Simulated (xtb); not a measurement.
Here is a job for xtb.
```
$ xtb mol.xyz --gfn 2 --uhf 2 --opt vtight --json

# file mol.xyz
2

Te     1.34276978    -0.02058650    -0.01626452
Te    -1.29018891     0.06232832    -0.01559711
```

**Question.** What is the computed total energy at the end of the optimisation (GFN2-xTB run with xtb)?

**Answer.** -6.1637 Eh
